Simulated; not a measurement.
Problem. These are the eigenvalues of the occupied orbitals of an atom or ion with whole-number occupations (hartree). Calculated with a radial shooting solver on a logarithmic mesh with Libxc functionals: Dirac Kohn-Sham, BLYP, spin-unpolarised, spherical densities, finite nucleus; Fermi nuclear charge, rms radius of each element as measured or else 0.836 A^(1/3) + 0.57 fm.

orbital  eigenvalue
1s1/2     -7384.252
2s1/2     -1513.705
2p1/2     -1478.810
2p3/2     -1037.242
3s1/2     -407.3102
3p1/2     -389.3879
3p3/2     -282.3118
3d3/2     -253.4074
3d5/2     -235.5492
4s1/2     -117.4256
4p1/2     -108.4593
4p3/2     -77.77996
4d3/2     -63.66704
4d5/2     -58.81414
4f5/2     -40.31705
4f7/2     -38.88095
5s1/2     -31.07250
5p1/2     -26.99695
5p3/2     -18.09748
5d3/2     -12.11988
5d5/2     -10.87652
6s1/2      -5.97988
6p1/2      -4.46702
5f5/2      -3.78728
5f7/2      -3.51616
6p3/2      -2.52442
6d3/2      -0.76795
6d5/2      -0.60377
7s1/2      -0.58161
7p1/2      -0.25572
7p3/2      -0.09438

Which element is it, and in what charge state? The configuration may be excited. Open shells, if any, fill j = l - 1/2 first.

Solution. Z = 114, flerovium, charge 0: Fl in [Rn] 5f14 6d9 7s2 7p3. The list shows which subshells hold electrons but not how many an open one holds; the 1s level, -7384.3 hartree, gives Z - s = 121.5 by -(Z - s)^2/2, which with screening and relativity narrows Z to a few neighbours, and the depths of the outer levels then fix element, charge and occupations together.

Run time: the calculation behind this took 0.22 s on one thread of Intel Xeon Platinum 8375C. The host was shared, so the time is rough.
